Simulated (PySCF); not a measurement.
# How methods differ on the ionisation energy of Rf⁶⁶⁺

Rf⁶⁶⁺ [Kr] 4d2 (3F) → Rf⁶⁷⁺ [Kr] 4d1 (2D), as a difference of total energies. Calculation: PySCF 2.14, in an uncontracted even-tempered set (17 s from 11 bohr⁻², ratio 2.5; 14 p from 15 bohr⁻², ratio 2.5; 8 d from 15 bohr⁻², ratio 2.5; 4 f from 60 bohr⁻², ratio 2.7; 3 g from 90 bohr⁻², ratio 2.7); the spin-free X2C one-electron Hamiltonian (Gaussian nucleus). Correlated levels: outer shells: [Ar] 3d10 frozen; virtual orbitals above 40 to 60 times the deepest correlated orbital energy dropped. The calculations carry no spin-orbit coupling.

```
                method  ionisation energy (eV)
                   UHF                  4612.2
                   LDA                  4613.5
                   PBE                  4614.0
                  PBE0                  4614.0
                r2SCAN                  4613.9
                M06-2X                  4614.3
                revPBE                  4614.1
    MP2 (outer shells)                  4611.8
SCS-MP2 (outer shells)                  4611.8
```

Spin-orbit coupling is strong in these open shells (close to jj coupling). The scalar numbers leave it out and a first-order estimate fails, so it can dominate the gap to the real levels.

Breit and QED terms and the two-electron picture change are absent.

For comparison: 4670 ± 40 eV (theoretical estimate listed by NIST; NIST Atomic Spectra Database, ionization energies).
